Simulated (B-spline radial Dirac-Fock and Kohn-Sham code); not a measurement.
**Compton profile of Fm³⁵⁺**

System: the Fm³⁵⁺ ion, configuration [Kr] 4d10 4f14 5s2 5p3.

Input file task.json (cfg lists n, l and occupation; rrms is the nuclear radius in fm):

```json
{"items": [{
  "Z": 100,
  "q": 35,
  "cfg": [[1, 0, 2], [2, 0, 2], [2, 1, 6], [3, 0, 2], [3, 1, 6], [3, 2, 10], [4, 0, 2], [4, 1, 6], [4, 2, 10], [4, 3, 14], [5, 0, 2], [5, 1, 3]],
  "A": 257,
  "rrms": 5.8852,
  "do": ["scatter"],
  "s": [0.0, 0.05, 0.1, 0.15, 0.2, 0.25, 0.3, 0.35, 0.4, 0.45, 0.5, 0.6, 0.7, 0.8, 0.9, 1.0, 1.1, 1.2, 1.4, 1.6, 1.8, 2.0, 2.5, 3.0, 3.5, 4.0, 5.0, 6.0],
  "pz": [0, 0.1, 0.2, 0.3, 0.4, 0.5, 0.6, 0.8, 1.0, 1.2, 1.4, 1.6, 1.8, 2.0, 2.5, 3.0, 4.0, 5.0, 7.0, 10.0, 15.0, 20.0, 30.0, 40.0, 60.0, 100.0],
  "hv_scatter": [1000, 8047.8, 17479.3, 20000, 30000, 100000, 500000, 1000000]
}]}
```

Launch: `python xray_run.py task.json out`

Method: the impulse approximation on Dirac-Fock densities. Computed with a radial B-spline solver. pz is in atomic units of momentum; subshell profiles are per electron, for a selection of subshells; open shells are spread over both j values by their weights.

| pz | J total | J 3d5/2 | J 4s1/2 | J 4f5/2 | J 5p3/2 |
| --- | --- | --- | --- | --- | --- |
| 0 | 3.015 | 0.0227 | 0.0984 | 0.0390 | 0.121 |
| 0.3 | 3.009 | 0.0227 | 0.0980 | 0.0390 | 0.121 |
| 0.4 | 3.004 | 0.0227 | 0.0976 | 0.0390 | 0.121 |
| 0.5 | 2.997 | 0.0227 | 0.0971 | 0.0390 | 0.121 |
| 0.6 | 2.989 | 0.0227 | 0.0966 | 0.0390 | 0.121 |
| 0.8 | 2.969 | 0.0227 | 0.0951 | 0.0390 | 0.121 |
| 1 | 2.944 | 0.0227 | 0.0933 | 0.0390 | 0.120 |
| 1.2 | 2.914 | 0.0227 | 0.0911 | 0.0390 | 0.119 |
| 1.4 | 2.879 | 0.0227 | 0.0887 | 0.0390 | 0.117 |
| 1.6 | 2.840 | 0.0227 | 0.0859 | 0.0390 | 0.114 |
| 1.8 | 2.797 | 0.0227 | 0.0828 | 0.0390 | 0.110 |
| 2 | 2.752 | 0.0227 | 0.0796 | 0.0390 | 0.105 |
| 2.5 | 2.630 | 0.0227 | 0.0707 | 0.0390 | 0.0904 |
| 3 | 2.505 | 0.0227 | 0.0612 | 0.0390 | 0.0720 |
| 4 | 2.274 | 0.0227 | 0.0430 | 0.0389 | 0.0377 |
| 5 | 2.081 | 0.0226 | 0.0283 | 0.0385 | 0.0191 |
| 7 | 1.711 | 0.0225 | 0.0134 | 0.0357 | 0.0143 |
| 10 | 1.150 | 0.0216 | 0.0109 | 0.0264 | 0.00636 |
| 15 | 0.6013 | 0.0175 | 0.00580 | 0.0106 | 0.00173 |
| 20 | 0.3494 | 0.0118 | 0.00159 | 0.00345 | 0.00115 |
| 30 | 0.1437 | 0.00382 | 0.00101 | 0.000353 | 0.000150 |
| 40 | 0.07078 | 0.00106 | 0.000431 | 4.45e-05 | 0.000120 |
| 60 | 0.02381 | 9.40e-05 | 4.27e-05 | 1.46e-06 | 5.03e-05 |
| 100 | 0.005955 | 2.09e-06 | 2.76e-05 | < 1e-6 | 4.49e-06 |

J(0) = 3.015. The 5s1/2 subshell gives the largest part, 11 %.

Mean momentum ⟨p⟩ by subshell (a.u.): 1s1/2 132, 2s1/2 46.8, 2p1/2 60.3, 2p3/2 45.6, 3s1/2 22.8, 3p1/2 27.1, 3p3/2 22.8, 3d3/2 27.3, 3d5/2 26.1, 4s1/2 12.4, 4p1/2 14.0, 4p3/2 12.3, 4d3/2 13.9, 4d5/2 13.4, 4f5/2 14.9, 4f7/2 14.7, 5s1/2 7.30, 5p1/2 7.95, 5p3/2 7.28.
